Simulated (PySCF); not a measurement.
The same groups moved round the core (benzothiophene chloro+silyl). Isolated molecules, 0 K electronic values unless said otherwise. Strings in code marks are SMILES.

The four lowest singlet excitations (Tamm–Dancoff). Level of theory: PBE0-D3(BJ)/def2-TZVP // PBE0-D3(BJ)/def2-SVP (PySCF). Excitations are Tamm–Dancoff values on a coarser integration grid. The basis has no diffuse functions, so Rydberg states are missing or too high.

| state | energy (eV) | wavelength (nm) | oscillator strength |
|---|---|---|---|
| S1 | 4.47 | 277 | 0.045 |
| S2 | 4.83 | 256 | 0.037 |
| S3 | 5.43 | 229 | 0.000 |
| S4 | 5.56 | 223 | 0.385 |

Problem. Say which member gives these states.
A) `[SiH3]c1cc(Cl)cc2sccc12`
B) `[SiH3]c1c(Cl)ccc2ccsc12`
C) `[SiH3]c1cc(Cl)cc2ccsc12`
D) `[SiH3]c1cc2sccc2cc1Cl`

Solution. D, `[SiH3]c1cc2sccc2cc1Cl`
